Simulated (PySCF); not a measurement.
**C3H10GeO2: core ionisation energies**

C3H10GeO2.
Bonds: C1–C2, C2–O3, O3–C4, C4–O5, O5–Ge6. Hydrogens: H7, H8, H9 on C1; H10, H11 on C2; H12, H13 on C4; H14, H15, H16 on Ge6.

Level of theory: delta-SCF UKS SCAN, pcX-2 on the ionised atom, pcseg-1 elsewhere, spin-free X2C in PySCF. These are vertical core ionisation energies against the vacuum level, from separate self-consistent calculations with and without the core hole.

Problem. List the computed XPS lines with their assignment.

Solution. 
```tsv
atom(s)	bonded to	level	binding energy (eV)	above the level's lowest (eV)	count
C1	C and 3 H	C 1s	290.87	0.00	1
C2	O, C and 2 H	C 1s	292.30	+1.43	1
C4	2 O and 2 H	C 1s	293.46	+2.59	1
O5	C and Ge	O 1s	537.56	0.00	1
O3	2 C	O 1s	538.36	+0.80	1
```

Lowest listed C 1s: C1, bonded to C and 3 H. Highest, 2.59 eV above it: C4, bonded to 2 O and 2 H. The widest gap between neighbouring values is 1.43 eV, between 290.87 and 292.30 eV. Summing the Pauling electronegativity differences to the bonded atoms, each weighted by its formal bond order, gives -1.05 for the lowest site and +1.08 for the highest; no listed site has a larger sum than the highest.

The listed O 1s values span 0.80 eV, from O5 (bonded to C and Ge) to O3 (bonded to 2 C).

Problem. Which effective nuclear charge Zeff reproduces each element's mean 1s value in the hydrogen-like formula E = 13.606 eV × Zeff²?

Solution. C (Z = 6): mean 292.2 eV, Zeff = 4.63, Z − Zeff = 1.37; O (Z = 8): mean 538.0 eV, Zeff = 6.29, Z − Zeff = 1.71. Means run over the listed sites, weighted by atom count.

No level of germanium is listed. Geometry: PBE0-D3(BJ)/def2-SVP, one conformer, isolated molecule.

Shape of the structure used: `[CH3:1][CH2:2][O:3][CH2:4][O:5][GeH3:6]`: C1–C2–O3–C4 73°, C2–O3–C4–O5 152°, O3–C4–O5–Ge6 -35°.

The PySCF run behind this (16 atoms in its input) needed 58 s of wall time on one thread (processor not recorded).
